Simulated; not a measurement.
Computed with an electronic-structure code on PBE0-D4/def2-TZVP structures; ΔE is electronic, products minus reactants. CBS: MP2 limit from def2 TZ/QZ plus the TZ coupled-cluster correction, frozen cores. For Se outer-core shells are correlated without core-valence functions, which leaves a few kJ/mol of doubt a bond. Scalar relativity is left out up to krypton. One conformer a species, not always the lowest.

`[F][Zn][CH2][SeH]` + `CC(N)=S` → `CC(=S)[SeH]` + `N[CH2][Zn][F]`  (formal exchange of groups at the Se–C bond)

```
            species  HF/def2-TZVPP energy (Eh)
`[F][Zn][CH2][SeH]`                -4316.77877
          `CC(N)=S`                 -530.69593
      `CC(=S)[SeH]`                -2875.45498
    `N[CH2][Zn][F]`                -1971.97806
```

**Question.** Work out ΔE.

**Answer.** ΔE = (-2875.45498) + (-1971.97806) − (-4316.77877) − (-530.69593) = 0.04166 Eh = +109.4 kJ/mol. CCSD(T)/CBS gives +83.5 kJ/mol.

Largest T1 diagnostic among the species: 0.016.

In def2-TZVPP, CCSD(T) changes the Hartree–Fock value by −26.4 kJ/mol (the triples alone add −3.8 kJ/mol) and MP2 changes it by −27.8 kJ/mol. From PBE to PBE0 (25 % exact exchange), in def2-TZVPP and without D4, ΔE moves by +9.9 kJ/mol.

Wall times of runs on species here (7 to 9 atoms): PBE0-D4/def2-TZVPP single point (4 runs), 1.9 to 3.1 s each; PBE0-D4/def2-TZVP vibrational analysis (2 runs), 1.7 to 2.5 min each. They ran on 2 to 4 threads of Arm Neoverse V1 or Arm Neoverse V2 (where recorded). Some hosts were shared with other jobs. The program was a development build.
